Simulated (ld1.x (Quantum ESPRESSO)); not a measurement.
Th: ultrasoft pseudisation with PBEsol, scalar-relativistic reference atom.

ld1.x (Quantum ESPRESSO) 7.5 input, shortened:

```
&input
   title='Th', zed=90., rel=1, dft='PBESOL', iswitch=3,
   config='[Rn] 5f0 6d2 7s1.75 7p0.25'
 /
 &inputp
   pseudotype=3, tm=.true., lloc=-1, rcloc=3.10,
   nlcc=.true., new_core_ps=.true., rcore=1.10,
   which_augfun='PSQ', rmatch_augfun=0.85
 /
8
6S  1  0   2.00   0.00  2.20  2.60  0.0
7S  2  0   1.75   0.00  2.20  2.60  0.0
6P  2  1   6.00   0.00  2.40  2.95  0.0
7P  3  1   0.25   0.00  2.40  2.95  0.0
6D  3  2   2.00   0.00  2.80  3.65  0.0
6D  3  2   0.00   5.05  2.80  3.65  0.0
5F  4  3   0.00   0.00  1.15  1.45  0.0
5F  4  3   0.00   1.00  1.15  1.45  0.0
 &test
   configts(1)='5f0 6s2 6p6 6d2 7s1.75 7p0.25'
 /
```

Problem. Does the generator finish with these settings?

Solution. No. ld1.x (Quantum ESPRESSO) 7.5 stopped with "chargeps: negative rho": the spherical valence density built from the smooth waves and the augmentation charge turned negative at some radius.

Run time: the calculation behind this lasted 0.95 s of wall time on one thread (processor not recorded).
